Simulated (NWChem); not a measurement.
```csv
,SMILES,formula,geometry optimised at
A,[Cl][In],"InCl, singlet",PBE0-D3(BJ)/def2-TZVP
B,[O]=[Sr],SrO,PBE0-D3(BJ)/def2-TZVP
C,[Mg]([SiH3])[Cl],MgSiH3Cl,PBE0/def2-SVP
D,[SiH3][MgH],MgSiH4,PBE0/def2-SVP
```

Rank by vertical ionisation energy (ΔSCF), lowest first, as NWChem gives it at PBE0/def2-SVP; def2 core potentials past Kr.

B (6.90 eV), D (8.86 eV), C (9.66 eV), A (10.64 eV)
